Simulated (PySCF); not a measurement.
PySCF input for B(H)2(Me)(SH2) (CH7BS), SMILES BC.S (of its parts, which are bonded in the computed structure), neutral, multiplicity 1, PBE0-D3(BJ)/def2-SVP. Coordinates come from a PBE0-D3(BJ)/def2-SVP optimisation.

```python
import numpy as np
from pyscf import gto, scf, dft, df
from pyscf.hessian import thermo

mol = gto.M(
    atom='''
    B    -0.78108002   -0.66183348    0.00000000
    H    -1.45395280   -0.55126180    1.01565922
    H    -1.45395279   -0.55126180   -1.01565923
    C     0.37068453   -1.77041528   -0.00000000
    H     1.01964321   -1.73767998   -0.89240893
    H    -0.10558125   -2.76602416   -0.00000000
    H     1.01964320   -1.73767998    0.89240894
    S     0.04368206    1.19115698   -0.00000000
    H     0.97829017    1.10852756    0.97745090
    H     0.97829017    1.10852757   -0.97745089
    ''',
    basis='def2-SVP',
    charge=0,
    spin=0,
    max_memory=1600,
    verbose=3,
)
mf = dft.RKS(mol, xc='pbe0').density_fit(auxbasis='def2-universal-jkfit')
mf.disp = 'd3bj'
mf.grids.level = 3
mf.conv_tol = 1e-11
mf.max_cycle = 100
mf.kernel()

# [left out here: the lines that compute and print the analytic Hessian (its translational invariance restored by hand, since the grid's response is missing), thermochemistry and intensities]
```

It prints:

```
converged SCF energy = -464.942004070958

WARN: DFTD3 does not support analytical Hessian, using finite difference


WARN: Mole.unit (angstrom) is changed to Bohr

Mode                                 0                   1                   2
Irrep
Freq [cm^-1]                      203.5397            231.3180            232.7188
Reduced mass [au]                   1.0353              1.1505              2.4460
Force const [Dyne/A]                0.0253              0.0363              0.0780
Char temp [K]                     292.8483            332.8152            334.8305
Normal mode                   x     y     z       x     y     z       x     y     z
       0   B                 0.00 -0.00 -0.02   -0.00  0.00 -0.09   -0.10  0.03  0.00
       1   H                -0.07 -0.04 -0.07   -0.05  0.00 -0.12   -0.10 -0.01  0.00
       2   H                 0.07  0.04 -0.07    0.05 -0.00 -0.12   -0.10 -0.01 -0.00
       3   C                -0.00 -0.00  0.03    0.00  0.00  0.02    0.03  0.16 -0.00
       4   H                 0.22  0.16  0.20   -0.21 -0.33 -0.14    0.03  0.28  0.00
       5   H                -0.00 -0.00 -0.27    0.00  0.00  0.53    0.22  0.07 -0.00
       6   H                -0.22 -0.16  0.20    0.21  0.33 -0.14    0.03  0.28 -0.00
       7   S                -0.00  0.00  0.02    0.00 -0.00  0.03    0.02 -0.07 -0.00
       8   H                 0.40 -0.14 -0.37    0.19 -0.20 -0.16    0.01 -0.26 -0.00
       9   H                -0.40  0.14 -0.37   -0.18  0.20 -0.16    0.01 -0.26  0.00
Mode                                 3                   4                   5
Irrep
Freq [cm^-1]                      356.0662            451.8567            589.7378
Reduced mass [au]                   5.0322              1.0295              1.1547
Force const [Dyne/A]                0.3759              0.1238              0.2366
Char temp [K]                     512.3000            650.1212            848.5015
Normal mode                   x     y     z       x     y     z       x     y     z
       0   B                 0.14  0.18  0.00    0.00  0.00 -0.04   -0.06 -0.05  0.00
       1   H                 0.09  0.17 -0.02    0.32  0.24  0.16   -0.03  0.12  0.00
       2   H                 0.09  0.17  0.02   -0.32 -0.24  0.16   -0.03  0.12 -0.00
       3   C                -0.01  0.03 -0.00   -0.00  0.00  0.01   -0.03  0.00  0.00
       4   H                -0.01 -0.06  0.00    0.09  0.01  0.08   -0.03  0.19  0.01
       5   H                -0.15  0.09 -0.00    0.00 -0.00 -0.05    0.22 -0.11  0.00
       6   H                -0.01 -0.06 -0.00   -0.09 -0.01  0.08   -0.03  0.19 -0.01
       7   S                -0.04 -0.09 -0.00   -0.00 -0.00 -0.01    0.02 -0.04  0.00
       8   H                -0.02  0.11  0.00   -0.14 -0.51  0.07    0.06  0.58  0.02
       9   H                -0.02  0.11 -0.00    0.14  0.51  0.07    0.06  0.58 -0.02
Mode                                 6                   7                   8
Irrep
Freq [cm^-1]                      657.9502            800.6581            943.5780
Reduced mass [au]                   1.0736              1.4044              1.2209
Force const [Dyne/A]                0.2738              0.5304              0.6405
Char temp [K]                     946.6438           1151.9687           1357.5987
Normal mode                   x     y     z       x     y     z       x     y     z
       0   B                 0.00  0.00  0.06   -0.00  0.08 -0.00    0.00 -0.00 -0.11
       1   H                -0.32  0.27 -0.18   -0.03  0.29 -0.04    0.25  0.42  0.01
       2   H                 0.32 -0.27 -0.18   -0.03  0.29  0.04   -0.25 -0.42  0.01
       3   C                -0.00 -0.00  0.04   -0.00 -0.14  0.00   -0.00  0.00  0.04
       4   H                -0.31  0.26 -0.18    0.05  0.18  0.04   -0.13  0.10 -0.05
       5   H                 0.00 -0.00 -0.17    0.49 -0.36  0.00    0.00 -0.00 -0.10
       6   H                 0.31 -0.26 -0.18    0.05  0.18 -0.04    0.13 -0.10 -0.05
       7   S                -0.00  0.00 -0.01   -0.01  0.02  0.00   -0.00  0.00  0.03
       8   H                -0.04 -0.22  0.00   -0.01 -0.18 -0.02    0.11  0.34 -0.05
       9   H                 0.04  0.22  0.00   -0.01 -0.18  0.02   -0.11 -0.34 -0.05
Mode                                 9                  10                  11
Irrep
Freq [cm^-1]                      954.8687           1040.1735           1070.9472
Reduced mass [au]                   2.0256              1.2927              1.2688
Force const [Dyne/A]                1.0882              0.8240              0.8574
Char temp [K]                    1373.8435           1496.5781           1540.8546
Normal mode                   x     y     z       x     y     z       x     y     z
       0   B                -0.15  0.07 -0.00    0.00 -0.00  0.09    0.01  0.13  0.00
       1   H                -0.23  0.14 -0.06   -0.18  0.43 -0.08   -0.22 -0.54 -0.07
       2   H                -0.23  0.14  0.06    0.18 -0.43 -0.08   -0.22 -0.54  0.07
       3   C                 0.14 -0.03  0.00   -0.00  0.00 -0.11   -0.02 -0.05 -0.00
       4   H                 0.16 -0.32 -0.00    0.29 -0.22  0.09    0.04  0.05  0.04
       5   H                -0.11  0.08 -0.00    0.00  0.00  0.15    0.16 -0.13  0.00
       6   H                 0.16 -0.32  0.00   -0.29  0.22  0.09    0.04  0.05 -0.04
       7   S                 0.01 -0.01  0.00   -0.00  0.00  0.01    0.01  0.00  0.00
       8   H                -0.01  0.09  0.02    0.02  0.05 -0.01   -0.04  0.10  0.05
       9   H                -0.01  0.09 -0.02   -0.02 -0.05 -0.01   -0.04  0.10 -0.05
Mode                                12                  13                  14
Irrep
Freq [cm^-1]                     1152.4161           1199.9023           1313.7409
Reduced mass [au]                   1.1742              1.0605              1.3383
Force const [Dyne/A]                0.9187              0.8996              1.3608
Char temp [K]                    1658.0703           1726.3922           1890.1806
Normal mode                   x     y     z       x     y     z       x     y     z
       0   B                -0.10  0.06  0.00   -0.04  0.03  0.00    0.03 -0.03 -0.00
       1   H                 0.45 -0.10  0.38    0.12 -0.10  0.12   -0.02  0.03 -0.05
       2   H                 0.45 -0.10 -0.38    0.12 -0.10 -0.12   -0.02  0.03  0.05
       3   C                 0.00 -0.01 -0.00    0.00 -0.00 -0.00   -0.09  0.11  0.00
       4   H                 0.05 -0.07  0.02    0.02 -0.04  0.01    0.18 -0.41  0.16
       5   H                 0.10 -0.06  0.00    0.04 -0.03 -0.00    0.47 -0.18 -0.00
       6   H                 0.05 -0.07 -0.02    0.02 -0.04 -0.01    0.18 -0.41 -0.16
       7   S                 0.01 -0.00 -0.00   -0.03 -0.00  0.00   -0.00  0.00 -0.00
       8   H                -0.16  0.03  0.15    0.47  0.00 -0.46   -0.01 -0.01  0.01
       9   H                -0.16  0.03 -0.15    0.47  0.00  0.46   -0.01 -0.01 -0.01
Mode                                15                  16                  17
Irrep
Freq [cm^-1]                     1446.0448           1446.6512           2467.9374
Reduced mass [au]                   1.0512              1.0430              1.0612
Force const [Dyne/A]                1.2951              1.2861              3.8083
Char temp [K]                    2080.5365           2081.4090           3550.8124
Normal mode                   x     y     z       x     y     z       x     y     z
       0   B                -0.01 -0.02 -0.00   -0.00 -0.00  0.01   -0.07  0.01 -0.00
       1   H                 0.01  0.03  0.01   -0.03  0.00  0.00    0.37 -0.06 -0.57
       2   H                 0.01  0.03 -0.01    0.03 -0.00  0.00    0.37 -0.06  0.57
       3   C                -0.05 -0.03 -0.00   -0.00 -0.00  0.05    0.00 -0.00  0.00
       4   H                 0.49  0.19  0.39   -0.09 -0.47 -0.04    0.00  0.00 -0.00
       5   H                -0.31  0.11  0.00   -0.00  0.00 -0.70   -0.01 -0.01  0.00
       6   H                 0.49  0.18 -0.39    0.09  0.47 -0.04    0.00  0.00  0.00
       7   S                -0.00 -0.00  0.00   -0.00 -0.00 -0.00    0.00 -0.00 -0.00
       8   H                 0.01  0.00 -0.01   -0.00 -0.01  0.00   -0.02  0.00 -0.02
       9   H                 0.01  0.00  0.01    0.00  0.01  0.00   -0.02  0.00  0.02
Mode                                18                  19                  20
Irrep
Freq [cm^-1]                     2522.6385           2675.2744           2695.9699
Reduced mass [au]                   1.1193              1.0357              1.0406
Force const [Dyne/A]                4.1966              4.3673              4.4560
Char temp [K]                    3629.5152           3849.1243           3878.9005
Normal mode                   x     y     z       x     y     z       x     y     z
       0   B                -0.00  0.00  0.10    0.00  0.00  0.00   -0.00  0.00  0.01
       1   H                 0.37 -0.05 -0.55   -0.02  0.01  0.02    0.02 -0.01 -0.04
       2   H                -0.37  0.05 -0.55   -0.02  0.01 -0.02   -0.02  0.01 -0.04
       3   C                 0.00  0.00 -0.00   -0.00 -0.00  0.00    0.00 -0.00 -0.00
       4   H                -0.01 -0.00  0.01   -0.00  0.00  0.00    0.00 -0.00 -0.00
       5   H                -0.00 -0.00 -0.00    0.00 -0.00 -0.00    0.00  0.00 -0.00
       6   H                 0.01  0.00  0.01   -0.00  0.00 -0.00   -0.00  0.00 -0.00
       7   S                -0.00 -0.00 -0.00    0.03 -0.00  0.00   -0.00  0.00  0.03
       8   H                 0.03 -0.01  0.04   -0.47  0.04 -0.51   -0.47  0.05 -0.50
       9   H                -0.03  0.01  0.04   -0.47  0.04  0.51    0.47 -0.05 -0.50
Mode                                21                  22                  23
Irrep
Freq [cm^-1]                     3028.5893           3113.3432           3122.4725
Reduced mass [au]                   1.0387              1.1023              1.0989
Force const [Dyne/A]                5.6135              6.2949              6.3124
Char temp [K]                    4357.4657           4479.4077           4492.5428
Normal mode                   x     y     z       x     y     z       x     y     z
       0   B                -0.00  0.00  0.00   -0.00 -0.00  0.00   -0.00 -0.00 -0.00
       1   H                 0.00 -0.00 -0.00    0.00 -0.00 -0.01    0.00  0.00 -0.00
       2   H                 0.00 -0.00  0.00   -0.00  0.00 -0.01    0.00  0.00  0.00
       3   C                 0.04 -0.03  0.00   -0.00 -0.00  0.09   -0.06 -0.06 -0.00
       4   H                -0.34 -0.03  0.49    0.40  0.02 -0.54    0.19  0.00 -0.28
       5   H                 0.23  0.44 -0.00    0.00  0.00  0.02    0.35  0.74 -0.00
       6   H                -0.34 -0.03 -0.49   -0.40 -0.02 -0.54    0.19  0.00  0.28
       7   S                -0.00  0.00 -0.00    0.00  0.00 -0.00    0.00  0.00  0.00
       8   H                 0.00 -0.00  0.00    0.00 -0.00  0.00   -0.00  0.00 -0.00
       9   H                 0.00 -0.00 -0.00   -0.00  0.00  0.00   -0.00  0.00  0.00
temperature 298.1500 [K]
pressure 101325.00 [Pa]
Rotational constants [GHz] 22.79057 4.59313 4.17732
Symmetry number 1
Zero-point energy (ZPE) 0.07682 [Eh]   201680.781 [J/mol]
                           tot       elec      trans        rot        vib
Entropy [J/mol/K]       300.076      0.000    160.205    100.884     38.986
Cv [J/mol/K]             80.329      0.000     12.472     12.472     55.386
Cp [J/mol/K]             88.644      0.000     20.786     12.472     55.386
Internal energy [J/mol]                      3718.434   3718.434 208980.635
Internal energy [Eh]   -464.85957  -464.94200
Enthalpy [J/mol]                             6197.391   3718.434 208980.635
Enthalpy [Eh]          -464.85863
Gibbs free energy [J/mol]                  -41567.874 -26360.075 197356.894
Gibbs free energy [Eh] -464.89271
static polarisability / bohr^3: [[44.415  3.649  0.   ]
 [ 3.653 48.788 -0.   ]
 [-0.     0.    41.963]]
largest difference of analytic and finite-field dipole derivatives / e: 0.0010448666968337905
mode   freq/cm-1   IR/(km/mol)   Raman/(A^4/amu)   depolarisation
   1      203.54        11.680             0.905            0.750
   2      231.32         0.787             0.677            0.750
   3      232.72         2.724             2.823            0.506
   4      356.07        13.704             1.438            0.727
   5      451.86         2.590             5.347            0.750
   6      589.74         0.204             9.446            0.635
   7      657.95         0.722             0.475            0.750
   8      800.66         3.975             4.815            0.542
   9      943.58         1.189            15.726            0.750
  10      954.87         2.009             5.235            0.464
  11     1040.17         2.469             8.138            0.750
  12     1070.95       177.596             6.981            0.626
  13     1152.42        13.098            16.680            0.747
  14     1199.90         2.346            16.429            0.583
  15     1313.74        20.472             3.344            0.741
  16     1446.04         0.240            12.421            0.739
  17     1446.65         7.184            17.755            0.750
  18     2467.94       114.562           187.730            0.057
  19     2522.64       141.244           115.210            0.750
  20     2675.27         4.355           172.571            0.083
  21     2695.97         0.271            96.941            0.750
  22     3028.59        18.658           145.572            0.003
  23     3113.34        33.772            65.041            0.750
  24     3122.47        17.600           109.831            0.671
max |gradient| / (hartree/bohr): 4.476364857159866e-05
APT charges: [ 0.5386 -0.2155 -0.2155 -0.2036 -0.0283  0.0026 -0.0283  0.0523  0.0489
  0.0489]
```

Self-consistency was reached.
